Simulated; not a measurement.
Species: Np+. Configuration: [Rn] 5f4 6d1 7s1. All-electron calculation, Dirac Kohn-Sham, BLYP, spin-unpolarised, spherical densities, point nucleus; open shells are shared between the two j in proportion to 2j + 1; speed of light set to 685.18 atomic units (5 times the physical value, a model run). Program: a radial shooting solver on a logarithmic mesh with Libxc functionals.

Normalised radial functions P(r) = r R(r) (large component), r in bohr:

r	6p3/2	5f7/2	6d3/2
0.002288	0.0039	0.0000	0.0000
0.002684	0.0052	0.0000	0.0001
0.00315	0.0070	0.0000	0.0001
0.003697	0.0094	0.0000	0.0002
0.004338	0.0126	0.0000	0.0002
0.005091	0.0167	0.0000	0.0004
0.005974	0.0220	0.0000	0.0006
0.007011	0.0288	0.0000	0.0009
0.008228	0.0374	0.0001	0.0015
0.009655	0.0481	0.0001	0.0023
0.01142	0.0616	0.0002	0.0035
0.0134	0.0768	0.0003	0.0054
0.01573	0.0940	0.0006	0.0080
0.01846	0.1125	0.0011	0.0119
0.02166	0.1307	0.0019	0.0174
0.02542	0.1465	0.0034	0.0251
0.02983	0.1567	0.0058	0.0354
0.035	0.1571	0.0099	0.0487
0.04108	0.1433	0.0165	0.0653
0.04821	0.1112	0.0270	0.0845
0.05657	0.0589	0.0432	0.1049
0.06639	-0.0115	0.0672	0.1238
0.0779	-0.0916	0.1016	0.1367
0.09216	-0.1693	0.1511	0.1378
0.1081	-0.2152	0.2118	0.1205
0.1269	-0.2115	0.2838	0.0812
0.1489	-0.1449	0.3608	0.0199
0.1748	-0.0204	0.4314	-0.0560
0.2051	0.1322	0.4790	-0.1310
0.2407	0.2616	0.4844	-0.1838
0.2824	0.3108	0.4298	-0.1927
0.3315	0.2421	0.3045	-0.1443
0.389	0.0607	0.1106	-0.0420
0.4565	-0.1778	-0.1347	0.0915
0.5357	-0.3821	-0.4003	0.2182
0.6286	-0.4615	-0.6473	0.2957
0.7436	-0.3553	-0.8447	0.2891
0.8726	-0.0911	-0.9461	0.1899
1.024	0.2539	-0.9573	0.0184
1.202	0.5783	-0.8911	-0.1886
1.41	0.7981	-0.7717	-0.3891
1.655	0.8722	-0.6250	-0.5473
1.942	0.8085	-0.4740	-0.6405
2.279	0.6527	-0.3366	-0.6635
2.674	0.4636	-0.2235	-0.6252
3.138	0.2899	-0.1383	-0.5424
3.683	0.1584	-0.0791	-0.4345
4.322	0.0745	-0.0412	-0.3198
5.113	0.0281	-0.0185	-0.2093
6	0.0091	-0.0075	-0.1249
7.041	0.0023	-0.0026	-0.0654
8.262	0.0005	-0.0007	-0.0294
9.696	0.0001	-0.0002	-0.0111
11.38	0.0000	0.0000	-0.0034
13.35	0.0000	0.0000	-0.0008

6p3/2: eigenvalue -28.168 eV, 4 radial nodes at r = 0.0648, 0.179, 0.406, 0.912 bohr, <r> = 1.86 bohr, 90 % of the charge inside 2.69 bohr. 5f7/2: eigenvalue -16.222 eV, 1 radial node at r = 0.419 bohr, <r> = 1.25 bohr, 90 % of the charge inside 1.99 bohr. 6d3/2: eigenvalue -8.883 eV, 3 radial nodes at r = 0.156, 0.410, 1.04 bohr, <r> = 2.78 bohr, 90 % of the charge inside 4.24 bohr.

The run behind this needed 0.31 s (wall time) on one thread (processor not recorded).
